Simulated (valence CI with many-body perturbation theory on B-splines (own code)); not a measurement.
Results of a calculation; reference values are marked as such.
## Hyperfine factors and g values of Ts CXII

Method: configuration interaction combined with many-body perturbation theory (CI+MBPT): four valence electrons over a frozen Dirac-Fock core [He], a basis of 11 s, 11 p, 9 d, 7 f, 5 g, 2 h, 1 i functions for each j, with the one-electron correlation potential Σ1, the two-electron term Σ2, the three-electron term Σ3, Breit, model QED; selected CI, second order for the rest (own B-spline code, finite nucleus).

No measured spectrum was set against this ion. As an estimate, large intervals hold to a few tenths of a per cent, small ones and those within an open d or f shell to about a per cent. Among the levels kept, up to 300 cm⁻¹ of a level comes from second order outside the variational space, and about a tenth of that is noise between levels of different J, which matters for small intervals. The start configuration was taken from a lighter ion of the sequence.

A/g_I is the dipole constant over the nuclear g factor μ/I (μ in nuclear magnetons, uniformly magnetised nucleus), B/Q the quadrupole constant per barn. Both hold the static response of the core; the bare values leave it out. Large factors of s and p1/2 electrons are usually good to 5 to 10 %; those of open d and f shells near neutrality can be off by tens of per cent, and small factors of p3/2, d and f electrons come from cancelling terms and can be off by a factor of two or in sign, in half-filled shells by more. B is blank for J = 1/2, where it vanishes, and for nearly pure S terms. Energies count from the lowest level. Levels with J = 0 are left out.

Levels are named by their leading jj configuration (3d3/2^4 stands for four electrons in 3d with j = 3/2), which in mixed levels can hold well under half, so a name can repeat and another be missing. Letters in brackets count levels of one name in rising energy.

```csv
Level,E (× 10³ cm⁻¹),g,A/g_I (MHz),A/g_I bare,B/Q (MHz/b),B/Q bare
(2s^2 2p1/2 2p3/2) J=1,116850,1.422,-3.73e+07,-3.72e+07,4430000,4430000
(2s^2 2p1/2 2p3/2) J=2,116890,1.056,4.52e+07,4.52e+07,8700000,8710000
(2s 2p1/2^2 2p3/2) J=2,120590,1.396,9.53e+07,9.45e+07,8750000,8760000
(2s 2p1/2^2 2p3/2) J=1,122050,1.083,-8.77e+07,-8.66e+07,4620000,4620000
(2s^2 2p3/2^2) J=2,235160,1.237,3950000,4020000,158000,158000
(2s 2p1/2 2p3/2^2) J=2 [a],237460,1.494,5.78e+07,5.72e+07,511000,511000
(2s 2p1/2 2p3/2^2) J=3,237690,1.217,9.29e+07,9.23e+07,-15200,-15200
(2s 2p1/2 2p3/2^2) J=2 [b],239410,0.972,-5620000,-5070000,-340000,-341000
(2s 2p1/2 2p3/2^2) J=1 [a],239450,1.200,1.55e+08,1.54e+08,-5320000,-5330000
(2s 2p1/2 2p3/2^2) J=1 [b],239470,1.245,-1.38e+07,-1.35e+07,4890000,4900000
(2p1/2^2 2p3/2^2) J=2,243460,1.240,3730000,3930000,154000,154000
(2s^2 2p1/2 3s) J=1,282660,1.222,1.38e+08,1.38e+08,-40100,-40100
(2s^2 2p1/2 3p1/2) J=1,283550,0.553,1.11e+08,1.11e+08,-10000,-10000
(2s 2p1/2^2 3s) J=1,286190,1.898,2.39e+08,2.36e+08,6960,6960
(2s 2p1/2^2 3p1/2) J=1,287310,1.230,2.11e+08,2.10e+08,-9700,-9710
(2s^2 2p1/2 3p3/2) J=2,318500,1.095,4.34e+07,4.33e+07,3020000,3020000
(2s^2 2p1/2 3p3/2) J=1,318540,1.488,-4.08e+07,-4.07e+07,1520000,1520000
(2s^2 2p1/2 3d3/2) J=2,319430,0.693,4.30e+07,4.29e+07,588000,590000
(2s^2 2p1/2 3d3/2) J=1,319630,0.821,-4.17e+07,-4.17e+07,297000,298000
(2s 2p1/2^2 3p3/2) J=2,322060,1.434,9.37e+07,9.28e+07,3010000,3020000
(2s 2p1/2^2 3p3/2) J=1,322220,1.148,-9.10e+07,-9.01e+07,1530000,1530000
(2s 2p1/2^2 3d3/2) J=2,323000,1.035,9.34e+07,9.25e+07,567000,568000
(2s 2p1/2^2 3d3/2) J=1,323010,0.481,-9.20e+07,-9.11e+07,286000,287000
(2s^2 2p1/2 3d5/2) J=3,326100,1.052,2.85e+07,2.84e+07,502000,504000
(2s^2 2p1/2 3d5/2) J=2,326100,1.271,-2.79e+07,-2.79e+07,422000,423000
(2s 2p1/2^2 3d5/2) J=3,329530,1.278,6.21e+07,6.15e+07,499000,501000
(2s 2p1/2^2 3d5/2) J=2,329730,1.043,-6.16e+07,-6.10e+07,400000,401000
(2s 2p3/2^3) J=2,357040,1.385,9.65e+07,9.56e+07,-8980000,-9000000
(2s 2p3/2^3) J=1,358500,1.089,-8.87e+07,-8.77e+07,-4260000,-4260000
(2p1/2 2p3/2^3) J=1,361330,1.422,-3.80e+07,-3.76e+07,-4440000,-4450000
(2p1/2 2p3/2^3) J=2,361380,1.054,4.55e+07,4.55e+07,-9030000,-9040000
```

Cost: the run behind this needed 2.4 min on one thread of Arm Neoverse V2. The host was shared, so the time is rough.
